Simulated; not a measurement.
Values are calculated unless marked as measured or tabulated.
The radon ion Rn58+, configuration [Ar] 3d10 (the NIST ground configuration). Code: a radial shooting solver on a logarithmic mesh with Libxc functionals. Model: scalar-relativistic Kohn-Sham, PBE, spin-polarised, spherical densities, finite nucleus; Fermi nuclear charge, rms radius 5.6915 fm.

Radial electron density D(r) = 4 pi r^2 rho(r):

r (bohr),D(r) (e/bohr)
0.001005,15.61
0.001247,20.97
0.001547,27.87
0.001921,36.57
0.002384,47.22
0.002958,59.80
0.003672,73.92
0.004557,88.72
0.005656,102.7
0.007019,113.9
0.008711,120.2
0.01081,120.2
0.01342,114.8
0.01665,107.8
0.02067,105.8
0.02565,114.5
0.03184,133.9
0.03951,154.0
0.04904,159.5
0.06135,143.8
0.07614,122.8
0.0945,119.1
0.1173,132.3
0.1456,132.3
0.1807,97.99
0.2242,48.43
0.2783,14.69
0.3454,2.485
0.4286,0.2065
0.532,0.007212

D(r) has 3 maxima, at r = 0.00974, 0.0467, 0.131 bohr, and minima at 0.0195, 0.0879 bohr, inside which lie 1.88, 11.18 electrons.

Run time: the run behind this took 0.13 s of wall time on one thread (processor not recorded).
